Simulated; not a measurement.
Reactions of C2H7ClN2Si, SMILES `C=C[Si](N)(N)Cl`.

Program: an electronic-structure code. Geometries: PBE0-D4/def2-TZVP. ΔE: electronic, gas phase. CCSD(T)/CBS is the MP2 limit (def2-TZVPP, def2-QZVPP) plus CCSD(T) − MP2 in def2-TZVPP, frozen cores. This one scheme is used for every species. Functionals use def2-TZVPP. Elements past krypton have def2 core potentials. For Br, Sn outer-core shells are correlated without core-valence functions, which leaves a few kJ/mol of doubt a bond. Scalar relativity is left out up to krypton. Each species was taken in one conformer, which may not be the lowest.

```
                                                                               reaction  PBE-D4 (kJ/mol)  HF/CBS(def2) (kJ/mol)  r2SCAN-D4 (kJ/mol)  CCSD/CBS(def2) (kJ/mol)
`C=C[Si](N)(N)Cl` + `C[O][SnH]([OH])[Cl]` → `C=C[Si](N)(Cl)OC` + `[NH2][SnH]([OH])[Cl]`              -21                    -27                 -23                      -23
                      `C=C[Si](N)(N)Cl` + `CO[SiH3]` → `C=C[Si](N)(Cl)O[SiH3]` + CH₃NH₂              -67                    -82                 -72                      -76
                          `C=C[Si](N)(N)Cl` + `FC(F)Br` → `N[Si](N)(Cl)Br` + `C=CC(F)F`             -122                   -149                -130                     -139
                    `C=C[Si](N)(N)Cl` + `C=CC[SiH3]` → `N[Si](N)([SiH3])Cl` + `C=CCC=C`               28                     42                  38                       41
                                    `C=C[Si](N)(N)Cl` + CH₃OH → `C=COC` + `N[SiH](N)Cl`               37                     38                  37                       50
          `C=C[Si](N)(N)Cl` + `[F][AlH][PH2]` → `C=C[SiH](N)Cl` + `[NH2][Al]([F])[PH2]`              -28                    -28                 -29                      -29
                            `C=C[Si](N)(N)Cl` + `OC1BC1` → `C=C[Si](N)(N)O` + `ClC1BC1`              -22                    -30                 -27                      -30
                  `C=C[Si](N)(N)Cl` + `CB(N)[SiH3]` → `N[Si](N)(N)Cl` + `C=CB(C)[SiH3]`               70                     54                  65                       64
                               `C=C[Si](N)(N)Cl` + `NC=O` → `N[SiH](N)Cl` + `C=CC(N)=O`               14                      5                  11                       14
            `C=C[Si](N)(N)Cl` + `F[SiH2][SiH2]F` → `N[Si](N)(F)Cl` + `C=C[SiH2][SiH2]F`              -34                    -34                 -37                      -32
```

Question: Give the CCSD(T)/CBS values in the same order. (Best estimate.)

Answer: Computed: -22, -75, -135, 41, 50, -29, -31, 66, 15, -32 kJ/mol.

Largest T1 diagnostic: 0.016, for `NC=O`.

Wall-clock times of runs on species here (5 to 15 atoms): PBE-D4/def2-TZVPP single point (30 runs), 0.35 to 7.5 s each on 2 to 4 threads, plus one NVIDIA H100 GPU for 4 of the runs; r2SCAN-D4/def2-TZVPP single point (30 runs), 0.55 to 13 s each on 2 to 4 threads, plus one NVIDIA H100 GPU for 4 of the runs; CCSD(T)/def2-QZVPP single point (2 runs), 9 to 87 s each on 2 threads, plus one NVIDIA H100 GPU for one of the runs; PBE0-D4/def2-TZVP vibrational analysis (23 runs), 7 s to 3.9 min each on 2 to 4 threads. They ran on various AMD EPYC, Arm Neoverse and Intel Xeon processors (where recorded). Some hosts and some GPUs were shared, and the program was a development build.
